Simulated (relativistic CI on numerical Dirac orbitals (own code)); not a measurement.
**Energy levels of Fr4+**

These numbers are calculated, not measured: Dirac-Coulomb-Breit CI, KLI orbitals optimised for each configuration, model QED (radiative potential, 1s self-energy scaled to tabulated hydrogen-like ionisation energies), valence Slater integrals scaled by 0.85, P86 correlation energy added to each configuration (own radial code, finite nucleus).

CI space (outside the closed core [Xe] 4f14 5d10): 6s2 6p3, 6s 6p4, 6s2 6p2 6d, 6p5, 6s2 6p2 6f, 6s2 6p2 5f, 6s2 6p2 7s, 6s 6p3 6d, 6s2 6p2 7p, 6s2 6p 5f 6d, 6s 6p3 6f, 6s2 6p2 7d, 6s2 6p2 8s, 6s2 6p2 8p, 6s2 6p2 5g, 6s2 6p2 8d, 6s2 6p2 9s, 6s2 6p2 7f, 6s 6p3 5f, 6s 6p3 7s, 6s2 6p2 9p, 6s 6p2 6d 7s, 6s2 6p 6d 6f, 6s2 6p 5f 5g, 6s 6p2 5f2, 6s2 6p 5f 7s, 6s 6p3 7p, 6s2 6p 6d2, 6s2 6d3, 6s2 6d2 6f, 6s2 5f 6d2, 6s2 6d2 7s, 6s 6p 6d3, 6s2 6p 5f2, 6s2 5f2 6d, 6s2 5f2 6f, 6s2 5f3, 6s2 5f2 7s, 6s 6p 5f2 6d, 6s2 6p 6f2, 6s2 6d 6f2, 6s2 6f3, 6s2 5f 6f2, 6s2 6f2 7s, 6s 6p 6d 6f2, 6p3 6d2, 6p2 6d3, 6p2 6d2 6f, 6p2 5f 6d2, 6p2 6d2 7s, 6s2 6p 6d 7s, 6s2 6d 6f 7s, 6s2 5f 6d 7s, 6s2 6d 7s2, 6s 6p 6d2 7s. Double excitations out of closed p, d and f shells are left out; levels of such configurations are missing from the list, as are those of other unlisted configurations, and high levels can miss mixing partners. These lack a partner that the ground configuration has and come out too high: 6s2 6p2 7p, 6s 6p3 6f, 6s2 6p2 7d, 6s2 6p2 8s, 6s2 6p2 8p.

The lowest level is 6s2 6p3 2P°_3/2, with 39 % of that term; Hund's rules for 6s2 6p3 give 4S° with J = 3/2, of which the calculation keeps J, while another term leads.

```
No.  Configuration  Term     J  E (cm⁻¹)   %  Next component (%)    jj configuration (%)
  1        6s2 6p3   2P°   3/2       0.0  39              37 4S°              6p3/2 (96)
  2        6s2 6p3   4S°   3/2   38468.2  48              48 2D°      6p1/2 6p3/2^2 (96)
  3        6s2 6p3   2D°   5/2   45722.3  97     1 6s 6p3 6d 2D°      6p1/2 6p3/2^2 (97)
  4        6s2 6p3   2P°   1/2   56016.6  98    1 6s2 6p 6d2 2P°      6p1/2 6p3/2^2 (98)
  5        6s2 6p3   2P°   3/2   95611.1  56              27 2D°            6p3/2^3 (96)
  6     6p2(3P) 6d    4F   3/2  143782.2  37               29 2D      6p1/2^2 6d3/2 (90)
  7     6s 6p4(3P)    4P   5/2  145656.1  48    16 6s2 6p2 6d 4P         6s 6p3/2^2 (56)
  8     6s 6p4(3P)    4P   5/2  160211.0  24    24 6s2 6p2 6d 4F      6p1/2^2 6d5/2 (56)
  9     6p2(3P) 7s    4P   1/2  163831.5  40               17 2S         6p1/2^2 7s (71)
 10     6p2(3P) 5f   4G°   5/2  164143.5  40              30 2F°      6p1/2^2 5f5/2 (95)
 11     6p2(1S) 5f   2F°   7/2  168132.3  24              20 4D°      6p1/2^2 5f7/2 (94)
 12     6s 6p4(3P)    4P   3/2  169844.4  34               19 2D         6s 6p3/2^2 (49)
 13     6s 6p4(3P)    4P   1/2  171182.9  35               23 2S         6s 6p3/2^2 (49)
 14     6p2(1D) 6d    2F   5/2  184972.4  47               43 4F  6p1/2 6p3/2 6d3/2 (94)
 15     6p2(3P) 6d    2P   3/2  185609.5  27               26 4F  6p1/2 6p3/2 6d3/2 (84)
 16     6p2(3P) 6d    4D   1/2  185852.3  72               19 2P  6p1/2 6p3/2 6d3/2 (94)
 17     6s 6p4(3P)    4P   3/2  186223.4  26    21 6s2 6p2 6d 2P  6p1/2 6p3/2 6d5/2 (56)
 18     6p2(3P) 6d    4F   7/2  188658.7  70               18 4D  6p1/2 6p3/2 6d5/2 (75)
 19     6p2(1D) 6d    2F   7/2  191138.7  47               32 4D  6p1/2 6p3/2 6d3/2 (59)
 20     6p2(1D) 6d    2D   5/2  192301.3  29               25 2F  6p1/2 6p3/2 6d5/2 (75)
 21     6p2(1D) 6d    2G   9/2  195431.0  50               49 4F  6p1/2 6p3/2 6d5/2 (96)
 22     6p2(3P) 5f   4G°   7/2  201168.5  49              46 2G°  6p1/2 6p3/2 5f5/2 (92)
 23     6p2(3P) 6d    2P   1/2  201452.4  41    17 6s2 6p2 7s 2P  6p1/2 6p3/2 6d5/2 (34)
 24     6p2(3P) 6d    4P   5/2  201960.9  31               26 2D  6p1/2 6p3/2 6d3/2 (48)
 25     6p2(3P) 5f   4G°   5/2  202134.7  41              40 2D°  6p1/2 6p3/2 5f5/2 (94)
 26     6p2(3P) 6d    4D   3/2  204005.2  29               24 2D  6p1/2 6p3/2 6d5/2 (54)
 27     6p2(3P) 5f   4G°   9/2  204054.1  64              27 4F°  6p1/2 6p3/2 5f7/2 (89)
 28     6p2(3P) 7p   4D°   1/2  204311.8  43              37 2P°      6p1/2^2 7p1/2 (97)
 29     6p2(3P) 5f   4D°   7/2  205117.0  50              34 2G°  6p1/2 6p3/2 5f7/2 (78)
 30     6p2(3P) 5f   4F°   3/2  205773.2  68              16 2D°  6p1/2 6p3/2 5f5/2 (98)
 31     6p2(3P) 7s    4P   3/2  205892.8  80               12 2P     6p1/2 6p3/2 7s (92)
 32     6p2(1D) 5f   2G°   9/2  207228.8  52              23 4F°  6p1/2 6p3/2 5f5/2 (49)
 33     6p2(3P) 5f   4D°   5/2  207579.2  36              33 2D°  6p1/2 6p3/2 5f7/2 (92)
 34     6p2(3P) 6d    4P   3/2  208411.3  30               24 2P  6p1/2 6p3/2 6d3/2 (57)
 35     6p2(1D) 6d    2G   7/2  209641.9  43               37 2F  6p1/2 6p3/2 6d5/2 (74)
 36     6p2(3P) 6d    4P   1/2  210884.4  30    23 6s2 6p2 7s 2P  6p1/2 6p3/2 6d3/2 (51)
 37     6p2(3P) 6d    2F   5/2  211068.7  27               21 4D  6p1/2 6p3/2 6d3/2 (30)
 38     6p2(3P) 5f   4G°  11/2  211368.6  53              46 2H°  6p1/2 6p3/2 5f7/2 (94)
 39     6p2(1D) 7s    2D   5/2  211855.8  39               31 4P     6p1/2 6p3/2 7s (69)
 40     6p2(1D) 5f   2F°   7/2  212197.4  55              34 4F°  6p1/2 6p3/2 5f7/2 (81)
 41     6p2(1D) 5f   2F°   5/2  212839.6  43              21 4D°  6p1/2 6p3/2 5f5/2 (92)
 42     6p2(1D) 7s    2D   3/2  214353.9  31        18 6s 6p4 2D     6p1/2 6p3/2 7s (48)
 43     6p2(3P) 7s    2P   1/2  214743.8  26    21 6s2 6p2 6d 2S     6p1/2 6p3/2 7s (34)
 44     6p2(3P) 5f   4D°   3/2  215279.1  47              27 2D°  6p1/2 6p3/2 5f5/2 (78)
 45     6p2(3P) 5f   4D°   1/2  217282.5  59              38 2P°  6p1/2 6p3/2 5f5/2 (90)
 46     6p2(3P) 7p   4D°   3/2  218256.2  20              19 2P°      6p1/2^2 7p3/2 (74)
 47     6p2(3P) 5f   2G°   9/2  218704.9  50              44 2H°  6p1/2 6p3/2 5f7/2 (57)
 48     6p2(3P) 5f   2F°   7/2  219283.7  45              43 2G°  6p1/2 6p3/2 5f5/2 (66)
 49     6p2(3P) 6d    2D   3/2  220527.0  40    17 6s2 6p2 7s 2D  6p1/2 6p3/2 6d5/2 (39)
 50     6s 6p4(1D)    2D   5/2  220890.8  38    20 6s2 6p2 6d 4P  6p1/2 6p3/2 6d5/2 (34)
 51     6p2(3P) 5f   2F°   5/2  221475.6  62              24 2D°  6p1/2 6p3/2 5f7/2 (93)
 52     6p2(3P) 5f   2D°   3/2  221992.4  54              16 2P°  6p1/2 6p3/2 5f7/2 (57)
 53     6s 6p4(3P)    2P   3/2  233297.6  50    21 6s2 6p2 6d 2D   6s 6p1/2 6p3/2^3 (45)
 54     6p2(1D) 6d    2P   1/2  234246.5  36        24 6s 6p4 2S  6p1/2 6p3/2 6d5/2 (23)
 55     6p2(1D) 6d    2F   7/2  240366.7  47               41 4D      6p3/2^2 6d5/2 (97)
 56     6p2(3P) 6d    4F   9/2  241959.4  50               48 2G      6p3/2^2 6d5/2 (95)
 57     6p2(3P) 6d    2P   1/2  242279.7  50               27 2S      6p3/2^2 6d5/2 (75)
 58     6p2(3P) 7p   4P°   1/2  245394.1  34              33 2S°  6p1/2 6p3/2 7p1/2 (96)
 59     6p2(3P) 7p   4D°   3/2  247500.6  56              23 2D°  6p1/2 6p3/2 7p1/2 (97)
 60     6p2(1D) 6d    2D   5/2  250151.6  32               24 2F      6p3/2^2 6d3/2 (73)
 61     6p2(3P) 6d    2F   7/2  250756.2  62               23 2G      6p3/2^2 6d3/2 (87)
 62     6p2(3P) 6d    4P   3/2  251266.3  28               21 2P      6p3/2^2 6d3/2 (68)
 63     6p2(1D) 7p   2F°   5/2  252701.5  37              32 2D°  6p1/2 6p3/2 7p1/2 (95)
 64     6p2(3P) 5f   4F°   9/2  252905.7  44              42 2G°      6p3/2^2 5f7/2 (96)
 65     6p2(3P) 6d    4P   1/2  253228.0  31        25 6s 6p4 2P      6p3/2^2 6d3/2 (62)
 66     6p2(1D) 5f   2F°   7/2  254225.9  32              27 4F°      6p3/2^2 5f5/2 (55)
 67     6p2(1D) 5f   2F°   5/2  254376.9  40              18 4F°      6p3/2^2 5f5/2 (97)
 68     6p2(1D) 5f   2H°  11/2  255669.6  52              46 4G°      6p3/2^2 5f7/2 (94)
 69     6p2(1D) 5f   2D°   3/2  256066.4  52              16 4F°      6p3/2^2 5f5/2 (61)
 70     6p2(1S) 6d    2D   5/2  256248.8  37    32 6s2 6p2 7s 4P         6p3/2^2 7s (52)
```

Energies count from the lowest computed level; ° marks odd parity. Percentages are summed over parent terms; the parents shown are those of the largest component, closed shells are left out there. Filled j subshells are mostly left out of the jj labels.

The mean weight of the leading LS term, summed over parents, in these 70 levels is 45 %, and that of the leading jj configuration (from the same eigenvectors) 74 %, so jj coupling describes them better and the LS labels are nominal.

At this charge configurations can still be misplaced by up to about 7 % of their energy. Levels and lines within the n = 5 or 6 shells can be off by up to 10 % or somewhat more, and those that change n by about 2 %, since core polarisation is missing. Levels that differ in their count of f electrons can be misplaced by several ten thousand cm⁻¹, since the correlation energy of f electrons is missing or only estimated; rates across such gaps can be off by orders of magnitude.

LS names give the leading component of a level, which can be under half, so a name can repeat, a term be missing and a line seem to break the LS rules.

Run time: the calculation behind this needed 22 s on one thread of Intel Xeon Platinum 8259CL (Skylake/Cascade Lake). The host was shared, so the time is rough.
